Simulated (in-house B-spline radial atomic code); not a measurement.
How numerical settings move a run on Lr II (Lr+), [Rn] 5f14 7s2. Computed with a B-spline radial code for spherical atoms: Dirac-Kohn-Sham PBE, spherical fractional occupations, Fermi nucleus of rms radius 5.94651 fm.

Command:
```bash
python run_scf.py task.json out
```
Settings of the sound reference run:
```
Z                103
electrons        102
configuration    [Rn] 5f14 7s2
hamiltonian      dirac
method           pbe,pbe
spin_polarised   False
nucleus          fermi
rms_radius       5.946506
mass_number      266
atomic_mass      266.1199
speed_of_light   137.036
knot_spacing     0.22
spline_order     8
gauss_points     12
box_radius       35.29
max_iterations   70
damping          0.5
damped_steps     3
diis_vectors     10
tolerance        1e-08
start            Thomas-Fermi
```

Time taken, with all properties: 2.5 s on 1 thread of Arm Neoverse N1, with other jobs on the host.

It converges in 10 iterations to -37726.318330 hartree, with 7s1/2 at -11.4424 eV. The other runs change the listed settings, some to values that make no sense; their results aren't properties of the atom or ion. Radii are in bohr (the nuclear one in fm), a minus after a letter asks for a j subshell, and «unchanged» means within 1e-8 hartree. The run stops when the residual is below 10 × tolerance × max(1, Z/10), or a noise floor if that is larger, and the energy moves by less than 1e-8 × √|E| hartree; so very loose and very tight tolerances often act alike.

```tsv
changed settings	outcome
max_iterations = 75, damped_steps = 1, diis_vectors = 1	not converged after 75 iterations, last residual 8.3e+00, last energy +7.64e+02 hartree from the reference
knot_spacing = 0.1	converged in 10 iterations, energy -1.24e-05 hartree from the reference, 7s1/2 level +7.7e-06 eV
spline_order = 10, gauss_points = 8, first_knot = 0.000971, max_iterations = 60, diis_vectors = 2	converged in 14 iterations, energy -9.13e+00 hartree from the reference, 7s1/2 level -4.7e-03 eV
first_knot = 9.71e-05	converged in 10 iterations, energy -1.21e-04 hartree from the reference, 7s1/2 level +1.0e-05 eV
first_knot = 9.71e-07	converged in 10 iterations, energy +1.06e-05 hartree from the reference, 7s1/2 level +7.8e-06 eV
gauss_points = 5	converged in 10 iterations, energy -9.66e-06 hartree from the reference
first_knot = 0.000971	converged in 10 iterations, energy -2.66e+00 hartree from the reference, 7s1/2 level -1.4e-03 eV
knot_spacing = 0.55	converged in 11 iterations, energy +9.99e+00 hartree from the reference, 7s1/2 level +1.2e-01 eV
knot_spacing = 1, gauss_points = 4, max_iterations = 75, damped_steps = 8, tolerance = 1e-10	converged in 14 iterations, energy +1.41e+03 hartree from the reference, 7s1/2 level +8.3e-01 eV (the program warns: 7s1/2 reaches the box edge; 3s1/2 reaches the box edge)
max_iterations = 50, damping = 0.8, diis_vectors = 1, start = bare nucleus	not converged after 50 iterations, last residual 7.5e+00, last energy +2.24e+03 hartree from the reference
electrons = 110, configuration = [Rn] 5f14 7s2 9s2 9p6, max_iterations = 75	converged in 14 iterations to -37725.5103 hartree, a different physical problem (warning: 9s1/2 has a positive eigenvalue: unbound, held by the box)
knot_spacing = 2	converged in 9 iterations, energy +1.09e+04 hartree from the reference, 7s1/2 level +6.0e+00 eV (the program warns: 7s1/2 reaches the box edge; 1s1/2 reaches the box edge)
gauss_points = 16	converged in 10 iterations, energy unchanged
first_knot = 0.00971	converged in 10 iterations, energy +5.59e+01 hartree from the reference, 7s1/2 level +1.7e-02 eV
first_knot = 0.00291	converged in 10 iterations, energy +1.56e+01 hartree from the reference, 7s1/2 level +7.3e-03 eV
gauss_points = 3	converged in 10 iterations, energy +7.66e-02 hartree from the reference, 7s1/2 level -4.5e-05 eV
first_knot = 9.71e-06	converged in 10 iterations, energy +8.07e-07 hartree from the reference, 7s1/2 level +2.8e-06 eV
gauss_points = 4	converged in 10 iterations, energy +1.89e-04 hartree from the reference, 7s1/2 level +5.2e-07 eV
knot_spacing = 0.75	converged in 9 iterations, energy +1.25e+02 hartree from the reference, 7s1/2 level +7.9e-01 eV (the program warns: 4s1/2 reaches the box edge; 4p1/2 reaches the box edge)
```

**Question.** What happens with gauss_points = 6?

**Answer.** Converged in 10 iterations, energy +4.54e-07 hartree from the reference.

**Question.** What happens with knot_spacing = 1.4?

**Answer.** Converged in 8 iterations, energy +1.82e+03 hartree from the reference, 7s1/2 level -5.6e-01 eV (the program warns: 7s1/2 reaches the box edge; 3s1/2 reaches the box edge).

**Question.** What happens with electrons = 103, configuration = [Rn] 5f14 7s2 3f1, max_iterations = 100?

**Answer.** Stopped with error: there is no 3f shell.

**Question.** What happens with knot_spacing = 0.3?

**Answer.** Converged in 11 iterations, energy +2.97e-04 hartree from the reference, 7s1/2 level +5.0e-05 eV.
